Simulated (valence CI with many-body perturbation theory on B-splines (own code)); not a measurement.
Values are calculated unless marked as measured or tabulated.
**Sensitivity of CI+MBPT for Cn LXXX**

Level of theory: relativistic CI+MBPT: five valence electrons over a frozen Dirac-Fock core [Ar] 3d10, a basis of 6 s, 6 p, 5 d, 3 f, 1 g functions for each j, with the one-electron correlation potential Σ1, the two-electron term Σ2, the three-electron term Σ3, Breit, model QED; selected CI, second order for the rest, scaled by the run's own slope (own B-spline code, finite nucleus).

The last digits are not significant, and no measured levels were compared; by estimate large intervals hold to a few tenths of a per cent, small ones and those within an open d or f shell to about a per cent. Among the levels kept, up to 490 cm⁻¹ of a level comes from second order outside the variational space, and about a tenth of that is noise between levels of different J, which matters for small intervals. The start configuration was taken from a lighter ion of the sequence.

The reference run has the lowest level (4s^2 4p1/2^2 4p3/2) J=3/2 and an ionisation energy of 6594.03 eV. Its largest variational space holds 10000 state functions.

Levels are named by their leading jj configuration (3d3/2^4 stands for four electrons in 3d with j = 3/2), which in mixed levels can hold well under half, so a name can repeat and another be missing. Letters in brackets count levels of one name in rising energy.

Changed runs:
A. factor on the speed of light 1 → 10; QED terms on → off
B. scale of Σ1 1 → 0.9
C. cutoff of virtual states (hartree) 25088 → 392000
D. box radius (bohr) 1.4326 → 0.18 (bad on purpose)

Excitation energies of the reference run in cm⁻¹, and shifts in cm⁻¹:

```tsv
Level	Reference	B	C
(4s^2 4p1/2^2 4d3/2) J=3/2	2410610	+398	+15
(4s^2 4p1/2^2 4d5/2) J=5/2	3894860	+152	+17
(4s^2 4p1/2^2 4f5/2) J=5/2	6457500	+256	+18
(4s^2 4p1/2^2 4f7/2) J=7/2	6936950	+67	+18
(4s^2 4p1/2 4p3/2^2) J=3/2	7568410	-733	+75
(4s^2 4p1/2 4p3/2^2) J=5/2	7639800	-731	+75
(4s^2 4p1/2 4p3/2^2) J=1/2	7740020	-733	+75
(4s 4p1/2^2 4p3/2^2) J=5/2	9287970	-475	+64
(4s 4p1/2^2 4p3/2^2) J=1/2	9508920	-472	+65
(4s 4p1/2^2 4p3/2^2) J=3/2	9520390	-465	+66
(4s^2 4p1/2 4p3/2 4d3/2) J=5/2 [a]	9957160	-334	+90
(4s^2 4p1/2 4p3/2 4d3/2) J=3/2 [a]	9973360	-336	+90
Ionisation energy (eV)	6594.03	-0.18	+0.0018
```

Run A ends with another lowest level, (4s^2 4p1/2 4p3/2^2) J=3/2, and an ionisation energy of 6384.22 eV.

Run D: It gave no result. The program said: "cannot reshape array of size 0 into shape (0,newaxis)".

Timing: 4 of the runs behind this took 30 to 34 s of wall time each, on one thread of Arm Neoverse V2. The hosts were shared, so the times are rough.
